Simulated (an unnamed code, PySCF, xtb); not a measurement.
Reaction R1 → P1, each structure at its B3LYP-D3(BJ)/def2-TZVP stationary point, reached from a drawn start; harmonic modes at that level show minima.
R1, B2ClH5O (SMILES BOB.Cl) (charge 0, multiplicity 1, Z-matrix in Å and degrees):
```
O
B 1 1.3285
B 1 1.3422 2 168.14
H 3 1.1910 1 118.32 2 -91.35
H 3 1.1910 4 123.30 1 177.09
H 2 1.1915 1 119.64 3 179.97
H 2 1.2011 6 121.70 1 -180.00
H 7 2.0257 2 116.53 6 -179.99
Cl 8 1.2864 7 158.39 2 -0.04
```
P1, B2ClH5O (SMILES BCl.BO) (charge 0, multiplicity 1):
```
atom    x (Å)    y (Å)    z (Å)
----  -------  -------  -------
B     -0.6549  -2.0343   0.0023
H     -0.9619  -3.1742   0.1073
H     -1.4221  -1.1337  -0.0135
Cl     1.0459  -1.6637  -0.1363
B      0.4596   1.5227  -0.4047
H     -0.1565   1.2276  -1.3809
H      1.6350   1.7439  -0.4297
O     -0.2416   1.6341   0.7474
H      0.2963   1.8778   1.5080
```

```json
[
 {"level": "GFN1-xTB", "reaction energy (kcal/mol)": "12.09", "minus MP2/CBS(aug-cc-pV(T+d)Z, aug-cc-pV(Q+d)Z) + ΔCCSD(T)/aug-cc-pV(T+d)Z": "8.04"},
 {"level": "HF/aug-cc-pV(D+d)Z", "reaction energy (kcal/mol)": "-0.01", "minus MP2/CBS(aug-cc-pV(T+d)Z, aug-cc-pV(Q+d)Z) + ΔCCSD(T)/aug-cc-pV(T+d)Z": "-4.06"},
 {"level": "HF/aug-cc-pV(Q+d)Z", "reaction energy (kcal/mol)": "4.65", "minus MP2/CBS(aug-cc-pV(T+d)Z, aug-cc-pV(Q+d)Z) + ΔCCSD(T)/aug-cc-pV(T+d)Z": "0.60"},
 {"level": "PBE-D4/def2-TZVPPD", "reaction energy (kcal/mol)": "5.08", "minus MP2/CBS(aug-cc-pV(T+d)Z, aug-cc-pV(Q+d)Z) + ΔCCSD(T)/aug-cc-pV(T+d)Z": "1.03"},
 {"level": "revPBE-D3(BJ)/def2-TZVPPD", "reaction energy (kcal/mol)": "3.97", "minus MP2/CBS(aug-cc-pV(T+d)Z, aug-cc-pV(Q+d)Z) + ΔCCSD(T)/aug-cc-pV(T+d)Z": "-0.08"},
 {"level": "B3LYP/def2-TZVPPD", "reaction energy (kcal/mol)": "6.09", "minus MP2/CBS(aug-cc-pV(T+d)Z, aug-cc-pV(Q+d)Z) + ΔCCSD(T)/aug-cc-pV(T+d)Z": "2.04"},
 {"level": "B3LYP-D4/def2-TZVPPD", "reaction energy (kcal/mol)": "6.34", "minus MP2/CBS(aug-cc-pV(T+d)Z, aug-cc-pV(Q+d)Z) + ΔCCSD(T)/aug-cc-pV(T+d)Z": "2.29"},
 {"level": "BHLYP-D3(BJ)/def2-TZVPPD", "reaction energy (kcal/mol)": "5.81", "minus MP2/CBS(aug-cc-pV(T+d)Z, aug-cc-pV(Q+d)Z) + ΔCCSD(T)/aug-cc-pV(T+d)Z": "1.75"},
 {"level": "M06-2X/def2-TZVPPD", "reaction energy (kcal/mol)": "5.20", "minus MP2/CBS(aug-cc-pV(T+d)Z, aug-cc-pV(Q+d)Z) + ΔCCSD(T)/aug-cc-pV(T+d)Z": "1.15"},
 {"level": "wB97M-V/def2-TZVPPD", "reaction energy (kcal/mol)": "4.42", "minus MP2/CBS(aug-cc-pV(T+d)Z, aug-cc-pV(Q+d)Z) + ΔCCSD(T)/aug-cc-pV(T+d)Z": "0.37"},
 {"level": "B2PLYP/def2-TZVPPD", "reaction energy (kcal/mol)": "4.98", "minus MP2/CBS(aug-cc-pV(T+d)Z, aug-cc-pV(Q+d)Z) + ΔCCSD(T)/aug-cc-pV(T+d)Z": "0.93"},
 {"level": "CCSD/aug-cc-pV(D+d)Z", "reaction energy (kcal/mol)": "0.26", "minus MP2/CBS(aug-cc-pV(T+d)Z, aug-cc-pV(Q+d)Z) + ΔCCSD(T)/aug-cc-pV(T+d)Z": "-3.79"},
 {"level": "CCSD/aug-cc-pV(T+d)Z", "reaction energy (kcal/mol)": "4.27", "minus MP2/CBS(aug-cc-pV(T+d)Z, aug-cc-pV(Q+d)Z) + ΔCCSD(T)/aug-cc-pV(T+d)Z": "0.21"},
 {"level": "MP2/CBS(aug-cc-pV(T+d)Z, aug-cc-pV(Q+d)Z) + ΔCCSD(T)/aug-cc-pV(T+d)Z", "reaction energy (kcal/mol)": "4.05", "minus MP2/CBS(aug-cc-pV(T+d)Z, aug-cc-pV(Q+d)Z) + ΔCCSD(T)/aug-cc-pV(T+d)Z": "0.00"}
]
```

 The comparison column counts from a level with limits of its own.

P less R. No zero-point or thermal terms. One arrangement of each flexible species, with no search for the lowest. No counterpoise correction.

Cores are frozen in the correlated methods. CBS(a, b) extrapolates the correlation energy as X⁻³ and adds the Hartree–Fock energy of set b.

Codes used: unnamed code; PySCF for M06-2X and the D3/D4 terms; xtb for the GFN methods. Each number belongs to the level named beside it.
